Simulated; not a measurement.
Basis sets compared for (NaMe)2 ring (C₂H₆Na₂). The state is a singlet with charge 0. Geometry r2SCAN-D4/def2-SVP. The program on 4 threads of Intel Xeon on a shared host; times are rough, and most runs start from earlier orbitals.

| atom | x (Å) | y (Å) | z (Å) |
| --- | --- | --- | --- |
| Na1 | 1.0463 | 0.5496 | 0.6301 |
| C2 | -0.1332 | -1.4452 | 1.4819 |
| Na3 | -1.0671 | -0.5370 | -0.6196 |
| C4 | 0.1370 | 1.4400 | -1.4865 |
| H5 | 0.5243 | -2.3301 | 1.3319 |
| H6 | 0.1226 | -1.1071 | 2.5128 |
| H7 | -1.1359 | -1.9038 | 1.6460 |
| H8 | -0.8128 | 1.7110 | -2.0034 |
| H9 | 0.5027 | 2.4426 | -1.1646 |
| H10 | 0.8161 | 1.1799 | -2.3285 |

```json
{"level": "PBE-D4/def2-SVP", "functions": "88", "energy (Eh)": "-403.8425", "HOMO (eV)": "-3.44", "LUMO (eV)": "-1.02", "wall time": "1.6 s"}
{"level": "PBE-D4/def2-TZVP (with forces)", "functions": "162", "energy (Eh)": "-404.0553", "HOMO (eV)": "-3.69", "LUMO (eV)": "-1.16", "wall time": "3 s"}
{"level": "r2SCAN-D4/def2-TZVP", "functions": "162", "energy (Eh)": "-404.2907", "HOMO (eV)": "-3.82", "LUMO (eV)": "-0.62", "wall time": "3.7 s"}
{"level": "PBE0-D4/def2-SVP", "functions": "88", "energy (Eh)": "-403.8906", "HOMO (eV)": "-4.59", "LUMO (eV)": "-0.50", "wall time": "1.6 s"}
{"level": "PBE0-D4/def2-TZVP", "functions": "162", "energy (Eh)": "-404.0980", "HOMO (eV)": "-4.80", "LUMO (eV)": "-0.64", "wall time": "2.7 s"}
```

Task: Estimate the rows for PBE-D4/def2-TZVPD, r2SCAN-D4/def2-TZVPD, PBE0-D4/def2-TZVPD.

Result: 
```json
{"level": "PBE-D4/def2-TZVPD", "functions": "198", "energy (Eh)": "-404.0568", "HOMO (eV)": "-3.72", "LUMO (eV)": "-1.18", "wall time": "3.5 s"}
{"level": "r2SCAN-D4/def2-TZVPD", "functions": "198", "energy (Eh)": "-404.2916", "HOMO (eV)": "-3.84", "LUMO (eV)": "-0.64", "wall time": "6 s"}
{"level": "PBE0-D4/def2-TZVPD", "functions": "198", "energy (Eh)": "-404.0991", "HOMO (eV)": "-4.82", "LUMO (eV)": "-0.66", "wall time": "4.4 s"}
```
